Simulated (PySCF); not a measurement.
Several structures and their simulated spectra, in scrambled order.

A. `N[Si](OC)(OC)OCC#N`
B. `C=C(F)C(F)(F)C(F)(F)F`
C. `CCCC#C`

Spectrum 1. 1H NMR (400 MHz, computed): δ 4.50 (s, 2H), 3.85 (s, 6H), 0.55 (br s, 2H). 13C{1H} NMR (computed): δ 121.9 (C), 52.8 (CH3), 50.8 (CH2).

Spectrum 2. 1H NMR (400 MHz, computed): δ 2.14 (td, J = 7.6, 3.7 Hz, 2H), 1.66 (sext, J = 7.7 Hz, 2H), 1.34 (t, J = 3.7 Hz, 1H), 1.00 (t, J = 7.8 Hz, 3H). 13C{1H} NMR (computed): δ 89.2 (C), 74.2 (CH), 28.6 (CH2), 23.6 (CH2), 17.1 (CH3).

Spectrum 3. 1H NMR (400 MHz, computed): δ 5.74 (m, 1H), 5.69 (m, 1H). 13C{1H} NMR (computed): δ 166.5 (C, dt, J = 342.0, 26.6 Hz), 128.2 (C, qtd, J = 359.6, 35.7, 3.8 Hz), 116.5 (C, tqd, J = 317.9, 39.0, 36.8 Hz), 106.2 (CH2, dt, J = 12.7, 4.3 Hz).

- B3LYP/pcJ-1 coupling constants (spin–dipole term left out of most H,H and C,H couplings)
- shielding tensors at PBE0/pcSseg-1 (GIAO)
- geometry from GFN2-xTB
- program: PySCF 2.14
- single conformer, no solvent model, non-relativistic, averaged over atoms made equivalent by symmetry, fast rotation or ring inversion

Referencing at the same level of theory: TMS for 1H (σ = 31.72 ppm) and 13C (σ = 186.93 ppm). Multiplet labels drop J under 1 Hz and among equivalent protons, and merge close values. Unscaled 3J(H,H) run several per cent high. Where no couplings were computed, multiplicities follow the n + 1 count of equivalent neighbours, and m marks all less simple cases (inequivalent or close neighbours, rings, F or P nearby). One-bond C–F couplings are unscaled and too large by tens of Hz. Shifts are as computed. Against solution values, carbons near 30 ppm lie about +3 ppm off and those near 130 ppm about +5 ppm. Of 1211 compounds with measured shifts, 218 miss one by over three times the rms of a fit or turn the order of signals round; such compounds aren't used in these exercises. Across acyclic CH2–CH2 and CH–CH2 bonds, 3J(H,H) assumes equally populated rotamers. OH and NH positions are gas-phase values without hydrogen bonding to other molecules.

Match each spectrum to its structure.

Results:

1–A, 2–C, 3–B.

- Spectrum 1 (A): 3 13C signals; δC 121.9 is a nitrile carbon; δC 52.8 is a methyl carbon bonded to O.
- Spectrum 2 (C): 5 13C signals; δC 89.2 is an alkyne carbon; δC 74.2 is a terminal alkyne carbon.
- Spectrum 3 (B): 4 13C signals; δC 128.2 is a CF3 carbon; δC 116.5 is an allylic fully substituted sp3 carbon bonded to 2 F.

Wall-clock times: PBE0/pcSseg-1 NMR shielding (3 runs, 12 to 20 atoms), 12 to 47 s each; B3LYP/pcJ-1 indirect spin-spin coupling (2 runs, 12 to 13 atoms), 49 s to 1.9 min each. They ran on one thread (processor not recorded). This isn't a like-for-like benchmark.
